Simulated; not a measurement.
One change: `C[O][Al]([CH3])[SiH3]` becomes `C[O][Al]([NH2])[SiH3]`.

PBE0-D4/def2-TZVP geometries, multiplicity 1. Each molecule was computed in one conformer, which needn't be the lowest.

```json
{"property": "LUMO energy (ωB97M-V/def2-TZVPP) / eV", "`C[O][Al]([CH3])[SiH3]`": "0.58"}
{"property": "HOMO–LUMO gap (B3LYP/def2-TZVPP) / eV", "`C[O][Al]([CH3])[SiH3]`": "5.78"}
{"property": "size of the dipole moment (PBE/def2-TZVPP) / D", "`C[O][Al]([CH3])[SiH3]`": "0.44"}
{"property": "HOMO–LUMO gap (PBE/def2-TZVPP) / eV", "`C[O][Al]([CH3])[SiH3]`": "4.24"}
{"property": "LUMO energy (PBE0/def2-TZVPP) / eV", "`C[O][Al]([CH3])[SiH3]`": "-1.05"}
{"property": "size of the dipole moment (B3LYP/def2-TZVPP) / D", "`C[O][Al]([CH3])[SiH3]`": "0.38"}
```

(1) Give the same properties after the change, and the shifts. (Estimate.)

Results:

(1) The calculation gave: 
| property | `C[O][Al]([NH2])[SiH3]` | shift |
| --- | --- | --- |
| LUMO energy (ωB97M-V/def2-TZVPP) / eV | 1.06 | 0.48 |
| HOMO–LUMO gap (B3LYP/def2-TZVPP) / eV | 6.36 | 0.58 |
| size of the dipole moment (PBE/def2-TZVPP) / D | 0.74 | 0.30 |
| HOMO–LUMO gap (PBE/def2-TZVPP) / eV | 4.62 | 0.38 |
| LUMO energy (PBE0/def2-TZVPP) / eV | -0.61 | 0.44 |
| size of the dipole moment (B3LYP/def2-TZVPP) / D | 0.65 | 0.27 |

With PBE0 the HOMO falls by 0.17 eV and the LUMO rises by 0.44 eV, so the gap widens by about 0.61 eV. PBE moves the HOMO by 0.08 eV and ωB97M-V by -0.38 eV. Dipoles are sizes alone; their direction can turn.

Positive LUMOs are unbound, so they and the gaps depend on the basis.

B3LYP here is the variant with VWN-RPA as its local correlation; programs differ in this.

Wall times of runs on species here (13 to 14 atoms): PBE0-D4/def2-TZVPP single point (2 runs), 3.9 to 4.1 s each; B97M-V/def2-TZVPP single point, 9.5 s; wB97M-V/def2-TZVPP single point (2 runs), 13 to 15 s each; PBE0-D4/def2-TZVP relaxation (2 runs), 2 to 2.7 min each; PBE0-D4/def2-TZVP vibrational analysis, 3.8 min. They ran on 4 threads of Arm Neoverse V1 or Intel Xeon Platinum 8259CL. The hosts were shared with other jobs. The program was a development build.
